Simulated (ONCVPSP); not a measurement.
## erbium (Er): ONCV pseudisation with PBE, scalar-relativistic reference atom.

Input for ONCVPSP 4.0.1:

```
# ATOM AND REFERENCE CONFIGURATION
# atsym  z   nc   nv     iexc    psfile
  Er 68.00    9    4        4      upf
#
#   n    l    f
    1    0    2.00
    2    0    2.00
    2    1    6.00
    3    0    2.00
    3    1    6.00
    3    2   10.00
    4    0    2.00
    4    1    6.00
    4    2   10.00
    4    3   12.00
    5    0    2.00
    5    1    6.00
    6    0    2.00
#
# PSEUDOPOTENTIAL AND OPTIMIZATION
# lmax
    3
#
#   l,   rc,      ep,       ncon, nbas, qcut
    0    2.40    0.00    3    8    4.70
    1    2.15    0.00    4    9    7.30
    2    2.05    0.02    4    8    5.50
    3    0.65    0.00    5    8   17.80
#
# LOCAL POTENTIAL
# lloc, lpopt,  rc(5),   dvloc0
    4    4    0.40    0.00
#
# VANDERBILT-KLEINMAN-BYLANDER PROJECTORs
# l, nproj, debl
    0    2    1.60
    1    3    1.50
    2    3    2.40
    3    3    3.70
#
# MODEL CORE CHARGE
# icmod, fcfact, rcfact
    1    0.75    0.00
#
# LOG DERIVATIVE ANALYSIS
# epsh1, epsh2, depsh
   -3.00    5.00    0.02
#
# OUTPUT GRID
# rlmax, drl
    6.00    0.01
#
# TEST CONFIGURATIONS
# ncnf
    4
# nvcnf
#   n    l    f
    4
    4    3   12.00
    5    0    2.00
    5    1    6.00
    6    0    1.00
#
    4
    4    3   12.00
    5    0    2.00
    5    1    6.00
    6    0    0.00
#
    4
    4    3   11.00
    5    0    2.00
    5    1    6.00
    6    0    0.00
#
    5
    4    3   12.00
    5    0    2.00
    5    1    6.00
    6    0    0.00
    6    1    2.00
#
```

Command:

```bash
oncvpsp.x < Er.dat > Er.out
```

The program printed (shortened: citation, most of the input echo, consistency checks and plot data are left out):

```
ONCVPSP  (Optimized Norm-Conservinng Vanderbilt PSeudopotential)
scalar-relativistic version 4.0.1

#   n    l    f        energy (Ha)
    1    0    2.00    -2.1085700E+03
    2    0    2.00    -3.5422781E+02
    2    1    6.00    -3.1327089E+02
    3    0    2.00    -7.9368619E+01
    3    1    6.00    -6.6912222E+01
    3    2   10.00    -5.1332466E+01
    4    0    2.00    -1.5655450E+01
    4    1    6.00    -1.1559801E+01
    4    2   10.00    -6.0764935E+00
    4    3   12.00    -1.1525825E-01
    5    0    2.00    -1.9058635E+00
    5    1    6.00    -9.6958197E-01
    6    0    2.00    -1.4079523E-01

Reference configufation results
  iterations    36
  all-electron total energy (Ha)   -1.30863697D+04

Begin loop to  construct optimized pseudo wave functions
and semi-local pseudopoentials for all angular momenta

Calculating optimized projector #   1

 for l=   0

    Fraction of norm inside rc  0.986052
    Optimizing pswf for qcut=   4.69 a_B^-1,  ecut=  11.01 Ha
    Residual kinetic energy error=  7.23D-07 Ha

    Energy error per electron        Cutoff
         Ha          eV             Ha
         0.01000     0.27211        3.54
         0.00100     0.02721        4.71
         0.00010     0.00272        5.68
         0.00001     0.00027        8.09

Calculating optimized projector #   2

 for l=   0

    Fraction of norm inside rc  0.102620
    Optimizing pswf for qcut=   4.69 a_B^-1,  ecut=  11.01 Ha
    Residual kinetic energy error=  3.84D-06 Ha

    Energy error per electron        Cutoff
         Ha          eV             Ha
         0.01000     0.27211        2.55
         0.00100     0.02721        3.89
         0.00010     0.00272        7.96
         0.00001     0.00027       10.17

   Wellstate for l =  1  n =  7
     eigenvalue =   0.5304
     asymptotic potential =   1.0304
     half-point radius =  6.8389

   Wellstate for l =  1  n =  7
     eigenvalue =   2.0304
     asymptotic potential =   2.5304
     half-point radius =  3.5705

Calculating optimized projector #   1

 for l=   1

    Fraction of norm inside rc  0.884139
    Optimizing pswf for qcut=   7.30 a_B^-1,  ecut=  26.67 Ha
    Residual kinetic energy error=  1.26D-08 Ha

    Energy error per electron        Cutoff
         Ha          eV             Ha
         0.01000     0.27211        5.98
         0.00100     0.02721       12.09
         0.00010     0.00272       17.24
         0.00001     0.00027       20.48

Calculating optimized projector #   2

 for l=   1

    Fraction of norm inside rc  0.060678
    Optimizing pswf for qcut=   7.30 a_B^-1,  ecut=  26.67 Ha
    Residual kinetic energy error=  4.23D-08 Ha

    Energy error per electron        Cutoff
         Ha          eV             Ha
         0.01000     0.27211        5.02
         0.00100     0.02721        7.70
         0.00010     0.00272       16.70
         0.00001     0.00027       20.70

Calculating optimized projector #   3

 for l=   1

    Fraction of norm inside rc  0.184802
    Optimizing pswf for qcut=   7.30 a_B^-1,  ecut=  26.67 Ha
    Residual kinetic energy error=  3.59D-07 Ha

    Energy error per electron        Cutoff
         Ha          eV             Ha
         0.01000     0.27211        6.91
         0.00100     0.02721       16.72
         0.00010     0.00272       20.96
         0.00001     0.00027       23.58

WARNING wellstate: moderately localized bound state found for n= 5 l=  2
WARNING scattering state with energy  0.05000000
WARNING will be used for the first projector

   Wellstate for l =  2  n =  5
     eigenvalue =   0.0500
     asymptotic potential =   0.5500
     half-point radius =  3.7731

   Wellstate for l =  2  n =  7
     eigenvalue =   2.4500
     asymptotic potential =   2.9500
     half-point radius =  3.8349

   Wellstate for l =  2  n =  8
     eigenvalue =   4.8500
     asymptotic potential =   5.3500
     half-point radius =  3.6284

Calculating optimized projector #   1

 for l=   2

    Fraction of norm inside rc  0.448264
    Optimizing pswf for qcut=   5.50 a_B^-1,  ecut=  15.10 Ha
    Residual kinetic energy error=  2.46D-06 Ha

    Energy error per electron        Cutoff
         Ha          eV             Ha
         0.01000     0.27211        7.19
         0.00100     0.02721        9.97
         0.00010     0.00272       12.24
         0.00001     0.00027       13.99

Calculating optimized projector #   2

 for l=   2

    Fraction of norm inside rc  0.132049
    Optimizing pswf for qcut=   5.50 a_B^-1,  ecut=  15.10 Ha
    Residual kinetic energy error=  3.77D-05 Ha

    Energy error per electron        Cutoff
         Ha          eV             Ha
         0.01000     0.27211        8.94
         0.00100     0.02721       12.00
         0.00010     0.00272       14.18
         0.00001     0.00027       19.68

Calculating optimized projector #   3

 for l=   2

    Fraction of norm inside rc  0.139934
    Optimizing pswf for qcut=   5.50 a_B^-1,  ecut=  15.10 Ha
    Residual kinetic energy error=  2.71D-04 Ha

    Energy error per electron        Cutoff
         Ha          eV             Ha
         0.01000     0.27211       10.56
         0.00100     0.02721       12.49
         0.00010     0.00272       17.11
         0.00001     0.00027       28.27

   Wellstate for l =  3  n =  6
     eigenvalue =   3.5847
     asymptotic potential =   4.0847
     half-point radius =  2.6826

   Wellstate for l =  3  n =  6
     eigenvalue =   7.2847
     asymptotic potential =   7.7847
     half-point radius =  1.8179

Calculating optimized projector #   1

 for l=   3

    Fraction of norm inside rc  0.450107
    Optimizing pswf for qcut=  17.78 a_B^-1,  ecut= 158.10 Ha
    Residual kinetic energy error=  1.56D-01 Ha

    Energy error per electron        Cutoff
         Ha          eV             Ha
         0.01000     0.27211      514.00
         0.00100     0.02721      613.31
         0.00010     0.00272      822.99

Calculating optimized projector #   2

 for l=   3

    Fraction of norm inside rc  0.039829
    Optimizing pswf for qcut=  17.78 a_B^-1,  ecut= 158.10 Ha
    Residual kinetic energy error=  2.36D-02 Ha

    Energy error per electron        Cutoff
         Ha          eV             Ha
         0.01000     0.27211      174.61
         0.00100     0.02721      311.55
         0.00010     0.00272      734.74
         0.00001     0.00027      826.30

Calculating optimized projector #   3

 for l=   3

    Fraction of norm inside rc  0.048853
    Optimizing pswf for qcut=  17.78 a_B^-1,  ecut= 158.10 Ha
    Residual kinetic energy error=  6.32D-02 Ha

    Energy error per electron        Cutoff
         Ha          eV             Ha
         0.01000     0.27211      198.32
         0.00100     0.02721      702.49
         0.00010     0.00272      818.87
         0.00001     0.00027      889.17

Construct Vanderbilt / Kleinmman-Bylander projectors

B matrix Hermiticity error, ll=   0
   1   2    1.4756E-04

  Orthonormal projector coefficients  4.2941E+01  9.8855E-01

B matrix Hermiticity error, ll=   1
   1   2   -1.1661E-04
   1   3   -3.4669E-04
   2   3   -7.4674E-05

  Orthonormal projector coefficients  2.9015E+01  2.3715E+00  3.9546E-01

B matrix Hermiticity error, ll=   2
   1   2   -1.8231E-04
   1   3    2.5598E-04
   2   3    1.8860E-04

  Orthonormal projector coefficients  1.7079E+01  1.5675E+00  1.2793E-01

B matrix Hermiticity error, ll=   3
   1   2   -8.8871E-04
   1   3   -2.1359E-03
   2   3   -3.6999E-04

  Orthonormal projector coefficients -4.2657E+02 -6.6660E+01 -1.7382E+01

Model core correction analysis
  based on d2Exc/dn_idn_j

d2excae - all-electron derivatives

   -1.939546D-02   -1.202958D-02   -8.928225D-03   -7.276663D-04
   -1.201975D-02   -2.603350D-02   -2.249247D-02   -1.122915D-03
   -8.919365D-03   -2.252739D-02   -2.284218D-02   -1.267068D-03
   -8.054190D-04   -1.312174D-03   -1.719761D-03   -5.534033D-04

d2excps - pseudofunction derivatives with no core correction

   -3.908471D-02   -2.188896D-02   -1.170564D-02   -1.355945D-03
   -2.187952D-02   -2.326918D-02   -2.036013D-02   -1.087403D-03
   -1.169673D-02   -2.039493D-02   -2.314852D-02   -1.176368D-03
   -1.434039D-03   -1.276827D-03   -1.630383D-03   -5.561678D-04

rms 2nd derivative error    6.200579E-03

Polynomial model core charge

d2excps - pseudofunction derivatives with core correction

   -2.118834D-02   -1.458686D-02   -9.699519D-03   -8.319978D-04
   -1.457712D-02   -1.937632D-02   -1.859335D-02   -8.447950D-04
   -9.690603D-03   -1.862807D-02   -2.217008D-02   -1.080911D-03
   -9.099263D-04   -1.033865D-03   -1.534086D-03   -5.385474D-04

rms 2nd derivative error    2.409713E-03

Pseudoatom total energy -196.602420

Diagnostic tests using Vanderbilt-Kleinman-Bylander pseudopotentials
  1 or more projectors used as specified by nproj input data

   l    rcore       rmatch      e in        delta e   norm test  slope test

   0   2.4097620   2.4829276  -1.9058635   0.0000113   1.0011490   1.0011382
   0   2.4097620   2.4829276  -0.1407952   0.0000045   1.0000386   0.9999750

   1   2.1508619   2.2161667  -0.9695820  -0.0000002   1.0001112   1.0001158
   1   2.1508619   2.2161667   0.5304180   0.0000103   1.0002216   1.0002216
   1   2.1508619   2.2161667   2.0304180   0.0000367   1.0002308   1.0002308

   2   2.0503532   2.1126064   0.0500000   0.0000044   1.0001050   1.0001050
   2   2.0503532   2.1126064   2.4500000   0.0000299   1.0002698   1.0002698
   2   2.0503532   2.1126064   4.8500000   0.0001147   1.0003429   1.0003429

   3   0.6501542   0.6698943  -0.1152583   0.0008232   1.0005576   1.0004370
   3   0.6501542   0.6698943   3.5847417   0.0002914   1.0010571   1.0010571
   3   0.6501542   0.6698943   7.2847417  -0.0001081   1.0012931   1.0012931

 Testing for bound ghosts
   n   l    E NL Schr. Eq   E Basis Diag.   E Cutoff

       0                      -42.470562     45.73  WARNING - GHOST(-)
       0                       -2.007970     45.73  WARNING - GHOST(-)
   1   0       -1.905852       -1.905208     45.73
   2   0       -0.140791       -0.125319     45.73

       1                      -24.260921    108.34  WARNING - GHOST(-)
   2   1       -0.969582       -0.969553    108.34

       2                       -3.068153    105.19  WARNING - GHOST(-)
   3   2       -0.033603       -0.007745    105.19

       3                      -20.571367   1165.56  WARNING - GHOST(-)
   4   3       -0.114435       -0.020031   1165.56

 Testing for highly-localized positive-energy ghosts
       l    <radius>/rc     E Basis Diag.   E Cutoff

       3        0.793931      257.278468   1165.56  WARNING - GHOST(+)

Test configuration 0

   n   l     f        eae           eps        diff
   1   0  2.0000-2108.56997619
   2   0  2.0000 -354.22780503
   2   1  6.0000 -313.27089243
   3   0  2.0000  -79.36861949
   3   1  6.0000  -66.91222212
   3   2 10.0000  -51.33246577
   4   0  2.0000  -15.65544984
   4   1  6.0000  -11.55980146
   4   2 10.0000   -6.07649350
   4   3 12.0000   -0.11525825   -0.11443503    8.23D-04
   5   0  2.0000   -1.90586348   -1.90585222    1.13D-05
   5   1  6.0000   -0.96958197   -0.96958215   -1.79D-07
   6   0  2.0000   -0.14079523   -0.14079072    4.52D-06

    Total energies and differences
      AE_ref= -1.30863697D+04  AE_tst= -1.30863697D+04  dif=  0.00D+00
      PS_ref= -1.96602420D+02  PS_tst= -1.96602420D+02  dif= -9.95D-13
      PSP excitation error=  9.95D-13

Test configuration 1

psatom: WARNING lschvkbb convergence error n,l,iter=   4   3  25
ea(ii),et,emin,emax -1.858337E-01 -1.672503E-01 -1.672503E-01 -1.672503E-01
run_config: WARNING for fully non-local PS atom, stg. 1
 WARNING no output for configuration 2

Test configuration 2

psatom: WARNING lschvkbb convergence error n,l,iter=   4   3  21
ea(ii),et,emin,emax -2.430774E-01 -2.187697E-01 -2.187697E-01 -2.187697E-01
run_config: WARNING for fully non-local PS atom, stg. 1
 WARNING no output for configuration 3

Test configuration 3

psatom: WARNING lschvkbb convergence error n,l,iter=   4   3   3
ea(ii),et,emin,emax -1.144350E-01 -1.258785E-01 -1.258785E-01 -1.258785E-01
run_config: WARNING for fully non-local PS atom, stg. 1
 WARNING no output for configuration 4

Test configuration 4

psatom: WARNING lschvkbb convergence error n,l,iter=   4   3  21
ea(ii),et,emin,emax -2.430774E-01 -2.187697E-01 -2.187697E-01 -2.187697E-01
run_config: WARNING for fully non-local PS atom, stg. 1
 WARNING no output for configuration 5
```

Note: ghosts flagged at negative energy: s at -1155.7 eV, s at -54.6 eV, p at -660.2 eV, d at -83.5 eV, f at -559.8 eV; GHOST(+) flags only above 600 eV. A true bound ghost makes a file unfit for plane-wave use.

The run took about 7.5 s on one core of a shared server CPU.
